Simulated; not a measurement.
`FC[SiH2][SiH2]F` + H–F → `FC[SiH2]F` + `F[SiH3]` at 500 K and 1 bar (cleavage of the Si–Si bond).

Program: an electronic-structure code. Geometries: PBE0-D4/def2-TZVP. ΔE: electronic, gas phase. CBS: MP2 limit from def2 TZ/QZ plus the TZ coupled-cluster correction, frozen cores. This one scheme is used for every species. Each species was taken in one conformer, which may not be the lowest.

```
          species  CCSD(T)/CBS energy (Eh)  H − E (kJ/mol)  S (J/(mol·K))
`FC[SiH2][SiH2]F`               -819.44343           227.1          445.4
              H–F               -100.39570            39.4          188.7
      `FC[SiH2]F`               -529.16787           166.0          357.9
        `F[SiH3]`               -390.72345            94.1          267.5
```

H − E and S are ideal-gas, rigid-rotor, harmonic terms from PBE0-D4/def2-TZVP, for one conformer and one mirror image of each species. 1 Eh = 2625.50 kJ/mol, R = 8.31446 J/(mol·K).

By hand: ΔE, ΔH, ΔS and ΔG.

ΔE = (-529.16787) + (-390.72345) − (-819.44343) − (-100.39570) = -0.05219 Eh = -137.0 kJ/mol. Δ(H − E) = 166.0 + 94.1 − 227.1 − 39.4 = -6.4, so ΔH = -143.4 kJ/mol. ΔS = 357.9 + 267.5 − 445.4 − 188.7 = -8.7 J/(mol·K). ΔG = -143.4 − 500 × (-8.7)/1000 = -139.1 kJ/mol.

By hand: the equilibrium constant, and the temperature at which ΔG would vanish if ΔH and ΔS stayed fixed.

log₁₀ K = −ΔG/(RT ln 10) = 14.5. ΔG = 0 at ΔH/ΔS = 16483 K, far beyond where these terms or the molecules hold.

The number of gas molecules stays the same, so ΔS is small and ΔH decides. A doubt of 5 kJ/mol in ΔE shifts log₁₀ K by 0.5 here. Other conformers and mirror images would add mixing entropy, several J/(mol·K) or more a flexible species. Modes under 60 cm⁻¹, often nearly free rotors, make the harmonic entropy too high. These are equilibria of isolated gas molecules and say nothing of rates. Largest T1 diagnostic: 0.012 (customary marks: 0.02 for closed shells, 0.045 for open ones).

Wall times of runs on species here (2 to 11 atoms): PBE0-D4/def2-TZVP relaxation (4 runs), 0.76 to 61 s each; PBE0-D4/def2-TZVP vibrational analysis (4 runs), 1.2 s to 3.8 min each. They ran on 2 to 4 threads of Arm Neoverse N1 or Arm Neoverse V1 (where recorded). Some hosts were shared with other jobs. The program was a development build.
